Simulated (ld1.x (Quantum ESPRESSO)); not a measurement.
**calcium PAW: all-electron and pseudo phase curves**

| Item | Value |
| --- | --- |
| Element | calcium (Ca) |
| Generator | ld1.x (Quantum ESPRESSO) 7.5 |
| Type | PAW |
| Functional | PBE |
| Relativity | scalar-relativistic |
| Frozen core | [Ne] |
| Valence charge | 10 |
| Reference configuration | 3s2 3p6 3d0 4s2 4p0 |
| Partial waves | 3s (bound): rcut 1.55, rcutus 1.80 bohr; 4s (bound): rcut 1.55, rcutus 1.80 bohr; 3p (bound): rcut 1.75, rcutus 1.90 bohr; 4p (bound, empty): rcut 1.75, rcutus 1.90 bohr; 3d (bound, empty): rcut 1.80, rcutus 2.50 bohr; 3d channel at 0.35 Ry: rcut 1.80, rcutus 2.50 bohr; 4f channel at 0.15 Ry: rcut 1.65, rcutus 2.25 bohr; 4f channel at 1.5 Ry: rcut 1.65, rcutus 2.25 bohr |
| Local potential | all-electron potential smoothed inside 2.35 bohr (lloc = -2) |
| Core correction | Bessel-smoothed model core inside 1.50 bohr |
| Augmentation charge | BESSEL, radius 1.20 bohr |

The phase is arctan(r·u′/u) with u = r·R(r), unwrapped; energies in Ry, scanned from -5 to 5 Ry. A pole is an energy at which the radial function vanishes at the test radius. The pseudo phase is shifted by a multiple of π to meet the all-electron one at the reference energy, and phase errors are pseudo minus all-electron; the curves can meet again beyond the range given. Levels narrower than the energy grid can be missing from the lists of poles.

| channel | radius (bohr) | reference energy (Ry) | poles, all-electron | poles, pseudo | unbroken range about the reference energy with phases within 0.05 rad | phase error 1 Ry above the reference energy (rad) |
| --- | --- | --- | --- | --- | --- | --- |
| s | 2.71 | -0.28 | -3.41, 2.74 | -3.41, 2.74 | the whole range | +0.000 |
| p | 2.71 | -0.10 | -1.95, 3.58 | -1.95, 3.60 | the whole range | +0.001 |
| d | 2.71 | -0.14 | 0.29, 4.73 | 0.29 | below 2.1 | +0.000 |
| f | 2.71 | 0.15 | 4.05 | 4.06 | the whole range | +0.000 |

Phases in the p channel:

```
E (Ry)  all-electron  pseudo
 -5.00         1.393   1.393
 -4.48         1.380   1.380
 -3.96         1.363   1.363
 -3.44         1.340   1.340
 -2.92         1.298   1.298
 -2.40         1.147   1.148
 -1.88        -1.637  -1.637
 -1.36        -1.799  -1.799
 -0.84        -1.883  -1.883
 -0.32        -1.996  -1.996
  0.20        -2.223  -2.223
  0.72        -2.875  -2.874
  1.24        -3.944  -3.943
  1.76        -4.376  -4.376
  2.28        -4.543  -4.542
  2.80        -4.631  -4.630
  3.32        -4.689  -4.688
  3.84        -4.733  -4.732
  4.36        -4.774  -4.772
  4.88        -4.815  -4.812
```

The run behind this needed 2.5 s on one thread (processor not recorded).
